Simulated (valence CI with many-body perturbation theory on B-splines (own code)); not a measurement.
Missing levels of Cf LX

Calculated by valence CI with perturbative core correlation (CI+MBPT): three valence electrons over a frozen Dirac-Fock core [Kr], a basis of 9 s, 9 p, 10 d, 8 f, 5 g, 3 h, 1 i functions for each j, with the one-electron correlation potential Σ1, the two-electron term Σ2, the three-electron term Σ3, Breit, model QED; selected CI, second order for the rest (own B-spline code, finite nucleus).

No measured spectrum was set against this ion. As an estimate, large intervals hold to a few tenths of a per cent, small ones and those within an open d or f shell to about a per cent. The list stops below the first excitations out of the core. Only levels of the ground parity were solved; by the run's estimate the other parity begins above the list, which can be wrong where configurations are misplaced.

| Level | E (eV) |
| --- | --- |
| (4d3/2^3) J=3/2 | 0.00 |
| (4d3/2^2 4d5/2) J=5/2 [a] | 76.46 |
| (4d3/2^2 4d5/2) J=3/2 | 79.59 |
| (4d3/2^2 4d5/2) J=9/2 | 82.51 |
| (4d3/2^2 4d5/2) J=7/2 | ? |
| (4d3/2^2 4d5/2) J=1/2 | 82.88 |
| (4d3/2^2 4d5/2) J=5/2 [b] | 96.89 |
| (4d3/2 4d5/2^2) J=7/2 [a] | ? |
| (4d3/2 4d5/2^2) J=9/2 | ? |
| (4d3/2 4d5/2^2) J=3/2 [a] | ? |
| (4d3/2 4d5/2^2) J=1/2 | 165.36 |
| (4d3/2 4d5/2^2) J=5/2 [a] | 165.46 |
| (4d3/2 4d5/2^2) J=11/2 | ? |
| (4d3/2 4d5/2^2) J=7/2 [b] | 171.39 |
| (4d3/2 4d5/2^2) J=5/2 [b] | 171.62 |
| (4d3/2 4d5/2^2) J=3/2 [b] | 183.41 |

Levels are named by their leading jj configuration (3d3/2^4 stands for four electrons in 3d with j = 3/2), which in mixed levels can hold well under half, so a name can repeat and another be missing. Letters in brackets count levels of one name in rising energy.

Question: The levels stand in rising order. What does the calculation give for the missing energies?

Answer: (4d3/2^2 4d5/2) J=7/2 82.80; (4d3/2 4d5/2^2) J=7/2 [a] 157.95; (4d3/2 4d5/2^2) J=9/2 161.15; (4d3/2 4d5/2^2) J=3/2 [a] 163.54; (4d3/2 4d5/2^2) J=11/2 166.60.

Time and hardware: the calculation behind this took 41 s on one thread of Intel Xeon 6975P-C (Granite Rapids). The host was shared with other jobs.
